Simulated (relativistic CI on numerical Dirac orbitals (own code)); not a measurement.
**Radial parameters of Cn106+**

Method of calculation: Dirac-Coulomb-Breit CI, separate exchange-only KLI orbitals for each configuration, model QED (radiative potential, 1s self-energy scaled to tabulated hydrogen-like ionisation energies up to Z = 110 and extrapolated), unscaled Slater integrals (own radial code, finite nucleus).

Slater integrals F^k, G^k are unscaled and averaged over j, outside the closed core 1s2; ζ comes from projecting the Hamiltonian with its Breit term on Σ l·s of the shell.

- 2s²2p²: F^2(2p,2p) = 2.2795e+06, ζ(2p) = 6.1122e+07 cm⁻¹; <r>(2p) = 0.03869, <r^2>(2p) = 0.001893 (bohr units).
- 2s2p³: F^2(2p,2p) = 2.2792e+06, G^1(2s,2p) = 2.6526e+06, ζ(2p) = 6.1137e+07 cm⁻¹; <r>(2s) = 0.03929, <r^2>(2s) = 0.001902, <r>(2p) = 0.03869, <r^2>(2p) = 0.001894 (bohr units).
- 2p⁴: F^2(2p,2p) = 2.2778e+06, ζ(2p) = 6.1153e+07 cm⁻¹; <r>(2p) = 0.03872, <r^2>(2p) = 0.001896 (bohr units).

Averages of the first 10 configurations, taken without configuration mixing, which lowers the lowest level and can move excited configurations by several eV; other configurations of the list can lie among them:

```json
{"Configuration": "2s²2p²", "Parity": "even", "States": "15", "Average energy above the lowest level (eV)": "15047.5"}
{"Configuration": "2s2p³", "Parity": "odd", "States": "40", "Average energy above the lowest level (eV)": "23160.8"}
{"Configuration": "2p⁴", "Parity": "even", "States": "15", "Average energy above the lowest level (eV)": "31390.7"}
{"Configuration": "2s²2p3s", "Parity": "odd", "States": "12", "Average energy above the lowest level (eV)": "38136.2"}
{"Configuration": "2s²2p3p", "Parity": "even", "States": "36", "Average energy above the lowest level (eV)": "40537.3"}
{"Configuration": "2s²2p3d", "Parity": "odd", "States": "60", "Average energy above the lowest level (eV)": "42173.0"}
{"Configuration": "2p³3s", "Parity": "odd", "States": "40", "Average energy above the lowest level (eV)": "54411.7"}
{"Configuration": "2s2p²3s", "Parity": "even", "States": "60", "Average energy above the lowest level (eV)": "46215.4"}
{"Configuration": "2p³3p", "Parity": "even", "States": "120", "Average energy above the lowest level (eV)": "56782.2"}
{"Configuration": "2p³3d", "Parity": "odd", "States": "200", "Average energy above the lowest level (eV)": "58423.0"}
```

The run behind this needed 1.3 s of wall time on one thread (processor not recorded).
